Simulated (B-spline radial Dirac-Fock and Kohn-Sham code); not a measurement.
## X-ray scattering factor of Os⁷¹⁺

System: the Os⁷¹⁺ ion, configuration [He] 2s2 2p1.

Input of the calculation (task.json; shells as n, l, electrons):

```json
{"items": [{
  "Z": 76,
  "q": 71,
  "cfg": [[1, 0, 2], [2, 0, 2], [2, 1, 1]],
  "A": 192,
  "rrms": 5.4126,
  "do": ["scatter"],
  "s": [0.0, 0.05, 0.06, 0.08, 0.1, 0.13, 0.16, 0.2, 0.25, 0.32, 0.4, 0.5, 0.63, 0.79, 0.99, 1.25, 1.57, 1.98, 2.49, 3.14, 3.95, 4.97, 6.25],
  "pz": [0, 0.1, 0.2, 0.3, 0.4, 0.5, 0.6, 0.8, 1.0, 1.2, 1.4, 1.6, 1.8, 2.0, 2.5, 3.0, 4.0, 5.0, 7.0, 10.0, 15.0, 20.0, 30.0, 40.0, 60.0, 100.0],
  "hv_scatter": [1000, 2000, 5000, 17479.3, 30000, 100000, 200000, 1000000]
}]}
```

Run with: `python xray_run.py task.json out`

The computed values come from an atomic code on a B-spline grid: Dirac-Fock densities. f₀ is the Fourier transform of the spherical electron density, S the Waller-Hartree incoherent function, and s = sin θ/λ. The electron scattering factor follows from the Mott-Bethe formula f_e = 0.023934 Å⁻¹·(Z − f₀)/s².

```
s (Å⁻¹)     f₀      S  f_e (Å)
      0  5.000  0.000        –
   0.05  5.000  0.001  679.729
   0.06  5.000  0.001  472.035
   0.08  4.999  0.001  265.521
    0.1  4.999  0.002  169.935
   0.13  4.998  0.004  100.554
   0.16  4.997  0.006   66.383
    0.2  4.995  0.009   42.486
   0.25  4.992  0.014   27.192
   0.32  4.986  0.023   16.598
    0.4  4.979  0.035   10.624
    0.5  4.967  0.055    6.800
   0.63  4.948  0.086    4.285
   0.79  4.919  0.135    2.726
   0.99  4.873  0.209    1.737
   1.25  4.800  0.326    1.091
   1.57  4.691  0.498    0.692
   1.98  4.523  0.753    0.436
   2.49  4.280  1.102    0.277
   3.14  3.934  1.560    0.175
   3.95  3.485  2.087    0.111
   4.97  2.950  2.620    0.071
   6.25  2.396  3.075    0.045
```

f₀ starts at the number of electrons, 5, and has fallen to half at s ≈ 6.01 Å⁻¹. The sum of ⟨r²⟩ over the electrons is 0.01793 bohr². For an ion f_e diverges as s goes to zero, because of the net charge.
